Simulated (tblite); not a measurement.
Isomers of C2H11NSi2. Computed with GFN2-xTB (tblite): harmonic, unscaled wavenumbers at the GFN2-xTB geometry, gas phase. This tight-binding method is rough: wavenumbers can miss measured ones by several per cent, in bad cases by 10 to 20. Modes of hydrogen on silicon can be 10 to 20 % off. One conformer each.

Electronic energies: GFN2-xTB at the same geometries; isomer energies are rough at this level and their order can be wrong.

| SMILES | electronic energy, lowest = 0 (kJ/mol) |
| --- | --- |
| CC[SiH2]N[SiH3] | 0.0 |
| CC[Si@@H](N)[SiH3] | 125.3 |
| CN[SiH2]C[SiH3] | 97.2 |
| C[SiH](C)[SiH2]N | 139.8 |
| CCN[SiH2][SiH3] | 88.4 |

Task: How do GFN2-xTB zero-point energies change the relative energies?

Result: 
```tsv
SMILES	ZPE (kJ/mol)	of it from modes above 1550 cm⁻¹	electronic (kJ/mol)	with ZPE, lowest = 0 (kJ/mol)	lowest mode (cm⁻¹)	rings
CC[SiH2]N[SiH3]	316.8	177.3	0.0	0.0	40	0
CCN[SiH2][SiH3]	318.9	175.4	88.4	90.5	20	0
CN[SiH2]C[SiH3]	315.6	175.6	97.2	95.9	62	0
CC[Si@@H](N)[SiH3]	321.6	183.6	125.3	130.0	13	0
C[SiH](C)[SiH2]N	323.5	188.9	139.8	146.5	15i	0
```

The zero-point energies span 7.9 kJ/mol, from `CN[SiH2]C[SiH3]` to `C[SiH](C)[SiH2]N`. Slightly imaginary modes are left out of the zero-point energy: `C[SiH](C)[SiH2]N` 14.5i cm⁻¹. The order is unchanged.

Timing: 5 timed runs behind this (GFN2-xTB harmonic vibrations; inputs of 16 atoms) needed 0.36 to 0.81 s of wall time each (median 0.37 s), on one thread of Arm Neoverse N1 or Arm Neoverse V2. The hosts were shared with other jobs.
